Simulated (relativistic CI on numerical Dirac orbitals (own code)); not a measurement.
**Electric-dipole lines of Mc78+**

Computed by Dirac-Coulomb-Breit CI, KLI orbitals optimised for each configuration, model QED, unscaled Slater integrals (own radial code, finite nucleus).

CI space (outside the closed core [Ar] 3d10): 4s2.4p6.4d, 4s2.4p6.4f, 4s2.4p5.4d2, 4s2.4p5.4d.4f, 4s.4p6.4d2, 4s.4p6.4d.4f, 4s2.4p6.5s, 4s2.4p6.5p, 4s2.4p5.4d.5s, 4s2.4p6.5d, 4s2.4p6.5f, 4s2.4p6.5g, 4s2.4p5.4d.5p, 4s.4p6.4f.5s, 4p6.4d2.4f, 4s2.4p6.6s, 4s2.4p5.4d.5d, 4p6.4d3, 4p5.4d4, 4p5.4d3.4f, 4p6.4d.4f2, 4p6.4f3, 4p5.4d2.4f2, 4p5.4d.4f3, 4p6.4f2.5s, 4s.4p6.4f2, 4s.4p5.4f3, 4s.4p6.4f.5p, 4s.4p5.4f2.5p, 4p6.4f2.5p. Double excitations out of closed p, d and f shells are left out; levels of such configurations are missing from the list, as are those of other unlisted configurations, and high levels can miss mixing partners. These lack a partner that the ground configuration has and come out too high: 4s2.4p5.4d.5s, 4s2.4p5.4d.5p, 4s2.4p5.4d.5d, 4s2.4p6.5d, 4s2.4p6.5f.

```csv
λ vac (nm),Lower,Upper,A (s⁻¹),gf,Branching (%)
0.43111,4s2.4p6.4d 2D_3/2 [1],4s2.4p5.4d.5d 2F°_5/2 [317],1.04e+14,1.74e+00,93.2
0.43115,4s2.4p6.4d 2D_5/2 [2],4s2.4p5.4d.5d 2F°_7/2 [358],7.66e+13,1.71e+00,91.1
0.43119,4s2.4p6.4d 2D_5/2 [2],4s2.4p5.4d.5d 2P°_3/2 [357],1.12e+14,1.25e+00,93.5
0.43219,4s2.4p6.4d 2D_5/2 [2],4s2.4p5.4d.5d 2D°_5/2 [353],6.84e+13,1.15e+00,90.5
0.45569,4s2.4p6.4d 2D_3/2 [1],4s2.4p6.5f 2F°_5/2 [265],1.13e+14,2.12e+00,91.9
0.48354,4s2.4p6.4d 2D_5/2 [2],4s2.4p6.5f 2F°_7/2 [266],1.27e+14,3.57e+00,99.5
0.54093,4s2.4p6.4f 2F°_5/2 [23],4s2.4p6.5g 2G_7/2 [320],1.23e+14,4.32e+00,53.3
0.54580,4s2.4p6.4f 2F°_7/2 [24],4s2.4p6.5g 2G_9/2 [327],1.50e+14,6.70e+00,93.6
0.60403,4s2.4p6.4d 2D_5/2 [2],4s2.4p5.4d.5s 2P°_3/2 [209],5.17e+13,1.13e+00,87.8
0.61170,4s2.4p6.4d 2D_5/2 [2],4s2.4p5.4d.5s 2D°_5/2 [197],5.02e+13,1.69e+00,99.8
0.61350,4s2.4p6.4d 2D_3/2 [1],4s2.4p5.4d.5s 2D°_3/2 [153],6.32e+13,1.43e+00,99.8
0.61385,4s2.4p6.4d 2D_3/2 [1],4s2.4p5.4d.5s 2F°_5/2 [152],5.03e+13,1.71e+00,99.8
0.61587,4s2.4p6.4d 2D_5/2 [2],4s2.4p5.4d.5s 2F°_7/2 [187],4.78e+13,2.18e+00,99.8
0.68471,4s2.4p5.4d2 2G°_7/2 [6],4s2.4p5.4d.5p 2D_5/2 [170],3.81e+13,1.61e+00,74.4
0.85569,4s2.4p6.4d 2D_3/2 [1],4s2.4p5.4d2 2D°_3/2 [110],9.81e+13,4.31e+00,99.9
0.85799,4s2.4p6.4f 2F°_7/2 [24],4s2.4p5.4d.4f 2D_5/2 [164],6.24e+13,4.13e+00,92.4
0.85861,4s2.4p6.4d 2D_5/2 [2],4s2.4p5.4d2 2P°_3/2 [118],6.34e+13,2.80e+00,99.9
0.86023,4s2.4p6.4d 2D_3/2 [1],4s2.4p5.4d2 2P°_1/2 [109],4.70e+13,1.04e+00,99.9
0.86039,4s2.4p6.4d 2D_5/2 [2],4s2.4p5.4d2 2F°_7/2 [117],6.32e+13,5.61e+00,99.9
0.86141,4s2.4p6.4f 2F°_7/2 [24],4s2.4p5.4d.4f 2G_9/2 [163],5.42e+13,6.02e+00,92.4
0.86273,4s2.4p6.4d 2D_5/2 [2],4s2.4p5.4d2 2D°_5/2 [116],6.40e+13,4.29e+00,99.9
0.86326,4s2.4p6.4f 2F°_7/2 [24],4s2.4p5.4d.4f 2F_7/2 [161],5.43e+13,4.86e+00,83.8
0.88156,4s2.4p6.4d 2D_3/2 [1],4s2.4p5.4d2 4G°_5/2 [108],1.61e+13,1.13e+00,99.8
0.92224,4s2.4p5.4d2 4F°_5/2 [5],4s.4p6.4d2 4F_5/2 [120],2.04e+13,1.56e+00,27.5
0.92232,4s2.4p5.4d.4f 2I_11/2 [35],4s.4p6.4d.4f 4H°_9/2 [192],4.36e+13,5.56e+00,60.0
0.92249,4s2.4p5.4d2 2H°_11/2 [13],4s.4p6.4d2 2G_9/2 [132],4.21e+13,5.37e+00,58.2
0.92307,4s2.4p5.4d2 2G°_7/2 [6],4s.4p6.4d2 4F_5/2 [120],4.78e+13,3.66e+00,64.5
0.92366,4s2.4p5.4d2 4D°_3/2 [3],4s.4p6.4d2 4F_3/2 [119],2.88e+13,1.47e+00,37.8
0.92583,4s2.4p5.4d2 4G°_9/2 [9],4s.4p6.4d2 4F_7/2 [129],4.17e+13,4.29e+00,57.0
0.92590,4s2.4p5.4d2 2P°_3/2 [7],4s.4p6.4d2 4P_1/2 [121],6.88e+13,1.77e+00,92.0
0.92605,4s2.4p5.4d2 4F°_7/2 [10],4s.4p6.4d2 4F_5/2 [130],3.16e+13,2.44e+00,42.8
0.92616,4s2.4p5.4d2 4G°_11/2 [25],4s.4p6.4d2 4F_9/2 [154],4.14e+13,5.33e+00,58.7
2.1175,4s2.4p6.4d 2D_3/2 [1],4s2.4p6.4f 2F°_5/2 [23],9.94e+12,4.01e+00,100.0
2.1759,4s2.4p5.4d2 4F°_5/2 [5],4s2.4p5.4d.4f 4G_7/2 [45],3.36e+12,1.91e+00,76.3
2.1902,4s2.4p5.4d2 2G°_7/2 [6],4s2.4p5.4d.4f 2H_9/2 [44],4.23e+12,3.04e+00,98.7
2.2181,4s2.4p5.4d2 2H°_11/2 [13],4s2.4p5.4d.4f 2I_13/2 [73],3.31e+12,3.42e+00,100.0
2.2189,4s2.4p5.4d2 4G°_9/2 [9],4s2.4p5.4d.4f 4H_11/2 [68],2.16e+12,1.91e+00,75.7
2.2287,4s2.4p6.4d 2D_5/2 [2],4s2.4p5.4d2 2D°_5/2 [33],8.73e+12,3.90e+00,99.9
2.2295,4s2.4p6.4d 2D_3/2 [1],4s2.4p5.4d2 2P°_1/2 [22],7.28e+12,1.09e+00,100.0
2.2323,4s2.4p6.4f 2F°_7/2 [24],4s2.4p5.4d.4f 2F_7/2 [106],6.35e+12,3.79e+00,75.5
2.2443,4s2.4p6.4d 2D_5/2 [2],4s2.4p5.4d2 2P°_3/2 [32],6.49e+12,1.96e+00,99.9
2.2638,4s2.4p6.4d 2D_3/2 [1],4s2.4p5.4d2 2D°_3/2 [21],6.50e+12,2.00e+00,99.9
2.3165,4s2.4p6.4d 2D_5/2 [2],4s2.4p5.4d2 2F°_7/2 [31],3.72e+12,2.40e+00,100.0
2.3588,4s2.4p6.4f 2F°_5/2 [23],4s2.4p5.4d.4f 2G_7/2 [85],8.22e+12,5.48e+00,96.4
2.7864,4s2.4p5.4d2 4G°_11/2 [25],4s2.4p5.4d.4f 4H_13/2 [94],2.30e+12,3.75e+00,96.9
```

Terms are leading LS components. Brackets give the number of a level in order of energy, since labels repeat. The list gives strong lines, with weight on those to low levels, without lines whose two gauges differ by over a factor of 2.5, among the lowest 400 of 8273 levels, so that lines to higher ones, which can be the strongest, are missing. Levels whose partners in the same complex of configurations lie outside the list can be far off, and so can their lines. Rates are taken at the computed energies, electric ones in the length gauge.

At this charge energies of transitions that change n are usually good to better than 1 %, and those within a shell (Δn = 0) to a few per cent.

LS names give the leading component of a level, which can be under half, so a name can repeat, a term be missing and a line seem to break the LS rules.

The run behind this took 9.2 s on one thread of Intel Xeon 6975P-C (Granite Rapids). The host was shared with other jobs, which can slow a run.
